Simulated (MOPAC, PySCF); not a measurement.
C₆H₁₄B₂, SMILES `C1CCCCC1(B)B`, neutral singlet in the gas phase. 

Cartesian coordinates (Å):
```xyz
22

B      1.6653     0.1603    -1.0992
C      0.9144    -0.2011     0.2271
B      2.1192    -0.6717     1.1175
C      0.2162     1.0418     0.8533
C     -0.9963     1.4775     0.0224
C     -1.9881     0.3284    -0.1814
C     -1.3132    -0.8972    -0.8041
C     -0.1043    -1.3598     0.0175
H      1.8512    -0.6766    -1.9497
H      2.1110     1.2692    -1.2724
H      2.7221     0.1192     1.8021
H      2.4616    -1.8295     1.1248
H     -0.1241     0.8013     1.8773
H      0.9359     1.8693     0.9483
H     -0.6415     1.8316    -0.9645
H     -1.4980     2.3357     0.4999
H     -2.4150     0.0444     0.7985
H     -2.8349     0.6587    -0.8055
H     -2.0393    -1.7203    -0.9117
H     -0.9721    -0.6450    -1.8264
H     -0.4612    -1.7240     0.9984
H      0.3911    -2.2122    -0.4721
```
Charge 0, multiplicity 1.

All levels are single points at this geometry (B3LYP-D3(BJ)/def2-SVP); Pople sets use spherical d functions. Orbital energies aren't observables, and empty levels follow the basis.

```tsv
level	HOMO (eV)	LUMO (eV)	gap (eV)	dipole (D)	vertical IE, Delta-SCF (eV)
B3LYP-D3(BJ)/def2-TZVP in PySCF	-7.78	-2.66	5.12	1.04	9.70
PBE-D3(BJ)/def2-TZVP in PySCF	-6.74	-3.44	3.30	1.22	9.34
BP86/6-31G* in PySCF	-6.63	-3.22	3.40	1.20	–
M06-2X/6-31G* in PySCF	-8.98	-1.28	7.70	0.89	–
HF/3-21G in PySCF	-10.88	1.45	12.33	0.76	–
HF/6-31G* in PySCF	-10.92	1.61	12.53	0.71	9.40
AM1 in MOPAC	-10.44	0.95	11.39	0.44	–
PM3 in MOPAC	-11.18	-0.59	10.59	0.76	–
PM6 in MOPAC	-10.07	-0.63	9.44	0.52	–
```
